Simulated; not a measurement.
`C[Se]B(F)F` + HCl → `C[Se]B(F)Cl` + H–F at 298.15 K and 1 bar (ligand exchange at a B–F bond).

Gas-phase electronic energies from the program, PBE0-D4/def2-TZVP geometries. CCSD(T)/CBS adds triple-zeta CCSD(T) − MP2 to the extrapolated MP2 energy (def2 sets, frozen cores). This one scheme is used for every species. For Se outer-core shells are correlated without core-valence functions, which leaves a few kJ/mol of doubt a bond. Scalar relativity is left out up to krypton. One conformer a species, not always the lowest.

| species | CCSD(T)/CBS energy (Eh) | H − E (kJ/mol) | S (J/(mol·K)) |
| --- | --- | --- | --- |
| `C[Se]B(F)F` | -2665.08866 | 144.8 | 345.9 |
| HCl | -460.38127 | 26.6 | 186.8 |
| `C[Se]B(F)Cl` | -3025.05449 | 141.5 | 352.1 |
| H–F | -100.39570 | 33.5 | 173.6 |

H − E and S are ideal-gas, rigid-rotor, harmonic terms from PBE0-D4/def2-TZVP, for one conformer and one mirror image of each species. 1 Eh = 2625.50 kJ/mol, R = 8.31446 J/(mol·K).

Q: By hand: ΔE, ΔH, ΔS and ΔG.

A: ΔE = (-3025.05449) + (-100.39570) − (-2665.08866) − (-460.38127) = 0.01974 Eh = 51.8 kJ/mol. Δ(H − E) = 141.5 + 33.5 − 144.8 − 26.6 = 3.6, so ΔH = 55.4 kJ/mol. ΔS = 352.1 + 173.6 − 345.9 − 186.8 = -7.0 J/(mol·K). ΔG = 55.4 − 298.15 × (-7.0)/1000 = 57.5 kJ/mol.

Q: By hand: the equilibrium constant, and the temperature at which ΔG would vanish if ΔH and ΔS stayed fixed.

A: log₁₀ K = −ΔG/(RT ln 10) = -10.1. ΔH and −TΔS have one sign here, so there is no such temperature.

The number of gas molecules stays the same, so ΔS is small and ΔH decides. A doubt of 5 kJ/mol in ΔE shifts log₁₀ K by 0.9 here. Other conformers and mirror images would add mixing entropy, several J/(mol·K) or more a flexible species. These are equilibria of isolated gas molecules and say nothing of rates. Largest T1 diagnostic: 0.011 (customary marks: 0.02 for closed shells, 0.045 for open ones).

ΔS is within the doubt of such terms, so its sign, and with it that verdict, could turn.

Wall-clock times of runs on species here (2 to 8 atoms): PBE0-D4/def2-TZVP relaxation (4 runs), 0.65 to 26 s each; PBE0-D4/def2-TZVP vibrational analysis (4 runs), 1.2 s to 1.8 min each. They ran on 2 to 4 threads of Arm Neoverse V1 or Intel Xeon Platinum 8581C (where recorded). Some hosts were shared with other jobs. The program was a development build.
